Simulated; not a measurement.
`FC1([SeH])C[SiH2]1` and `FC1([SiH3])C[SiH2]1` differ in one atom or group.

PBE0-D4/def2-TZVP geometries, multiplicity 1. Each molecule was computed in one conformer, which needn't be the lowest.

Scalar relativity is left out up to krypton.

| property | `FC1([SeH])C[SiH2]1` |
| --- | --- |
| HOMO–LUMO gap (ωB97M-V/def2-TZVPP) / eV | 10.14 |
| size of the dipole moment (PBE/def2-TZVPP) / D | 1.70 |
| HOMO–LUMO gap (PBE/def2-TZVPP) / eV | 4.29 |
| LUMO energy (PBE0/def2-TZVPP) / eV | -0.56 |
| HOMO–LUMO gap (B3LYP/def2-TZVPP) / eV | 5.81 |
| zero-point energy (PBE0-D4/def2-TZVP) / kJ/mol | 157.4 |

(1) Give the same properties after the change, and the shifts. (Estimate.)

Results:

(1) The program gave:
```csv
property,`FC1([SiH3])C[SiH2]1`,shift
HOMO–LUMO gap (ωB97M-V/def2-TZVPP) / eV,10.58,0.44
size of the dipole moment (PBE/def2-TZVPP) / D,1.49,-0.21
HOMO–LUMO gap (PBE/def2-TZVPP) / eV,4.81,0.52
LUMO energy (PBE0/def2-TZVPP) / eV,-0.18,0.38
HOMO–LUMO gap (B3LYP/def2-TZVPP) / eV,6.36,0.55
zero-point energy (PBE0-D4/def2-TZVP) / kJ/mol,200.9,43.5
```

With PBE0 the HOMO falls by 0.15 eV and the LUMO rises by 0.38 eV, so the gap widens by about 0.53 eV. PBE moves the HOMO by -0.13 eV and ωB97M-V by -0.15 eV. The zero-point energy changes by 43.5 kJ/mol with +6 modes. Dipoles are sizes alone; their direction can turn.

B3LYP here is the variant with VWN-RPA as its local correlation; programs differ in this.

Spin–orbit coupling is left out; it splits and shifts lone-pair levels of the heavy atoms by tenths of an eV.

Positive LUMOs are unbound, so they and the gaps depend on the basis.

Wall times of runs on species here (10 to 12 atoms): PBE0-D4/def2-TZVPP single point (2 runs), 3.5 to 4.2 s each; B97M-V/def2-TZVPP single point (2 runs), 12 s each; wB97M-V/def2-TZVPP single point (2 runs), 12 to 15 s each; PBE0-D4/def2-TZVP relaxation (2 runs), 36 to 37 s each; PBE0-D4/def2-TZVP vibrational analysis (2 runs), 3.2 to 3.4 min each. They ran on 4 threads of Arm Neoverse V1 or Arm Neoverse V2 (where recorded). Some hosts were shared, and the program was a development build.
